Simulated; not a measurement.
The structure below was handed to an optimiser as a first guess. C2H6Si3, drawn as [SiH2]=[Si]1C=C[SiH2]1.

```xyz
11

Si     1.7779     1.9200     0.1174
Si     0.4555     0.3864     0.0402
C     -0.9582    -1.7225     0.0025
Si    -1.5180     0.0126    -0.2582
C      0.3914    -1.4876     0.2085
H      1.3147     3.2995    -0.0930
H      3.1989     1.6518     0.3835
H     -1.5307    -2.6398    -0.0067
H     -1.9576     0.2582    -1.6395
H     -2.3763     0.4948     0.8338
H      1.2025    -2.1734     0.4114
```
Charge 0, spin multiplicity 1.

Calculation: PBE0/def2-TZVP, restricted.

After 8 energy evaluations the energy has fallen by 25.1 kcal/mol and the intended bonds are there. The end point (Cs): first-order saddle, 114i cm⁻¹. The lowest imaginary mode moves mainly H6, H7, Si2. The symmetry of the start probably held the run here.
Displaced along the imaginary mode, the structure relaxes by a further 0.69 kcal/mol and now the bonds are those of the previous point (now against before: another conformation, C–Si–Si–Si torsions 142° against 180°). The end point (C1): minimum.

Final geometry:
```xyz
11

Si     1.9391     1.9594     0.3328
Si     0.5094     0.4466    -0.2830
C     -0.8990    -1.6621     0.0640
Si    -1.7664    -0.0341    -0.3096
C      0.4192    -1.3699     0.1412
H      1.7168     3.3273    -0.2000
H      3.3791     1.5936     0.3637
H     -1.2968    -2.6633     0.2235
H     -2.5242     0.0226    -1.5891
H     -2.6480     0.4719     0.7761
H      1.1895    -2.1038     0.3690
```

Another start of this set ends 14.8 kcal/mol lower at this level (bonds 3 C–H, 4 C–Si, 3 H–Si, 2 Si–Si; C1). Bonds are judged by distance (1.2 times the sum of covalent radii, 1.32 for bridging hydrogen, 1.5 where pieces are held stiffly; atoms across a flat four-ring of two O, N, S or halogen bridges, and doubly bridged s-block atoms, are not joined).
